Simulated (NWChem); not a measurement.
```csv
,SMILES,formula,geometry optimised at
A,[OH][Sc]([CH3])[OH],CH5O2Sc,PBE0/def2-SVP
B,FB[AsH2],BAsH3F,PBE0/def2-SVP
C,[OH][Sn]([OH])([Cl])[Cl],SnH2O2Cl2,PBE-D3(BJ)/def2-SVP
D,[NH2][SnH]([NH2])[NH2],SnN3H7,PBE-D3(BJ)/def2-SVP
```

**Question.** Rank by dipole moment, lowest first, as NWChem gives it at B97-2/def2-SVP; def2 core potentials past Kr. Flexible species stand in one conformer each, which need not be the lowest.

**Answer.** B (0.66 D), D (1.51 D), C (2.11 D), A (2.75 D)
